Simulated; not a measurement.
Reactions of CH4Cl2GeOS, SMILES `C[O][Ge]([SH])([Cl])[Cl]`.

Gas-phase electronic energies from the program, PBE0-D4/def2-TZVP geometries. CCSD(T)/CBS adds triple-zeta CCSD(T) − MP2 to the extrapolated MP2 energy (def2 sets, frozen cores). This one scheme is used for every species. Functionals use def2-TZVPP. No spin–orbit coupling; open shells (•) take unrestricted orbitals. For Ge outer-core shells are correlated without core-valence functions, which leaves a few kJ/mol of doubt a bond. Scalar relativity is left out up to krypton. One conformer a species, not always the lowest.

```
                                                                                 reaction  B2PLYP (kJ/mol)  HF/CBS(def2) (kJ/mol)  ωB97X-V (kJ/mol)  PBE0-D4 (kJ/mol)
                     `C[O][Ge]([SH])([Cl])[Cl]` + H–F → `[F][Ge]([SH])([Cl])[Cl]` + CH₃OH              -22                    -35               -22               -18
                          `C[O][Ge]([SH])([Cl])[Cl]` + H₂ → `[SH][GeH]([Cl])[Cl]` + CH₃OH               22                      3                24                18
                               `C[O][Ge]([SH])([Cl])[Cl]` → `[SH][GeH]([Cl])[Cl]` + `C=O`              138                    120               153               156
                             `C[O][Ge]([SH])([Cl])[Cl]` → `[SH][Ge]([Cl])[Cl]`• + `C[O]`•              363                    257               380               355
                    `C[O][Ge]([SH])([Cl])[Cl]` + HCl → `[SH][Ge]([Cl])([Cl])[Cl]` + CH₃OH              -25                    -29               -24               -32
    `C[O][Ge]([SH])([Cl])[Cl]` + `N[SiH](F)F` → `C[O][Ge]([F])([SH])[Cl]` + `N[SiH](F)Cl`               57                     58                52                56
`C[O][Ge]([SH])([Cl])[Cl]` + `BC([SiH3])Cl` → `[SH][Ge]([Cl])([Cl])[Cl]` + `BC([SiH3])OC`                1                     13                -1               -13
```

Q: Give the CCSD(T)/CBS values in the same order. (Estimate.)

A: Computed: -11, 25, 150, 400, -22, 59, 4 kJ/mol.

Largest T1 diagnostic: 0.019, for `C[O]`•.

Wall times of runs on species here (2 to 14 atoms): PBE0-D4/def2-TZVPP single point (16 runs), 0.05 to 15 s each on 2 to 4 threads, plus one NVIDIA H100 GPU for one of the runs; PBE0-D4/def2-TZVP vibrational analysis (12 runs), 0.15 s to 4.4 min each on 2 to 4 threads, plus one NVIDIA H100 GPU for one of the runs. They ran on various AMD EPYC, Arm Neoverse and Intel Xeon processors (where recorded). Some hosts and some GPUs were shared, so the times are rough. The program was a development build.
